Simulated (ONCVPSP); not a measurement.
## PBE ONCV dataset for Ta, fully relativistic all-electron reference.

| Property | Result |
| --- | --- |
| Element | tantalum (Ta) |
| Generator | ONCVPSP 4.0.1 |
| Type | optimised norm-conserving Vanderbilt (ONCV) |
| Functional | PBE |
| Relativity | fully relativistic |
| Frozen core | [Kr] 4d10 |
| Valence charge | 27 |
| Reference configuration | 4f14 5s2 5p6 5d3 6s2 |
| Partial waves | 5s+6s: rc 1.75 bohr, ncon 4, nbas 7, qcut 7.4 1/bohr, 2 projectors; 5p: rc 1.25 bohr, ncon 3, nbas 6, qcut 6.2 1/bohr, 2 projectors, debl 0.4 Ha; 5d: rc 1.95 bohr, ncon 4, nbas 8, qcut 5 1/bohr, 2 projectors, debl 3.8 Ha; 4f: rc 0.75 bohr, ncon 3, nbas 7, qcut 19.1 1/bohr, 2 projectors, debl 0.15 Ha |
| Local potential | polynomial inside 0.45 bohr (lpopt 5, dvloc0 -1 Ha) |
| Core correction | polynomial model core, fcfact 0.5 |

Open shells are filled in proportion to 2j + 1.

In the p channel the program set the typed energies aside and used -1.357, 0.250 Ha (j = l + 1/2; the other j can differ). In the f channel the program set the typed energies aside and used -0.873, 0.250 Ha (j = l + 1/2; the other j can differ).

All-electron outer shells of the reference configuration (PBE, scalar-relativistic, ld1.x):

| shell | level (eV) | outermost node (bohr) | outermost maximum (bohr) |
| --- | --- | --- | --- |
| 4d | -222.19 | 0.22 | 0.46 |
| 5s | -73.00 | 0.54 | 0.98 |
| 5p | -39.40 | 0.58 | 1.13 |
| 4f | -24.70 | – | 0.44 |
| 6s | -5.44 | 1.32 | 2.78 |
| 5d | -3.59 | 0.65 | 1.58 |

Task: Does the generator finish with these settings?

Result: Yes, a potential is produced and its reference levels are reproduced.

Task: Estimate the cutoffs (Ha) at which the residual kinetic energy of the hardest occupied pseudo-wave falls to 1 and 0.1 mHa per electron.

Result: 179 Ha and 488 Ha.

Task: What does a ghost test show?

Result: Ghosts flagged at negative energy: s at -1724.0 eV, s at -63.4 eV, p3/2 at -826.6 eV, d5/2 at -108.8 eV, p1/2 at -754.3 eV and 1 more; no localised positive-energy state flagged. A true bound ghost makes a file unfit for plane-wave use.

Task: Which valence shell sets the plane-wave cutoff?

Result: 4f: 179 Ha for 1 mHa per electron, against 62 Ha for 5p.

Task: Tests: 4f14 5s2 5p6 5d3 6s1; 4f14 5s2 5p6 5d3 6s0; 4f14 5s2 5p6 5d2 6s0; 4f13 5s2 5p6 5d4 6s1. Which has the largest error in its energy relative to the reference configuration, and how large is it?

Result: 4f13 5s2 5p6 5d4 6s1, with +65 meV (all-electron minus pseudo) on +33.38 eV.

The ONCVPSP run behind this took 8.6 s on one thread (processor not recorded).
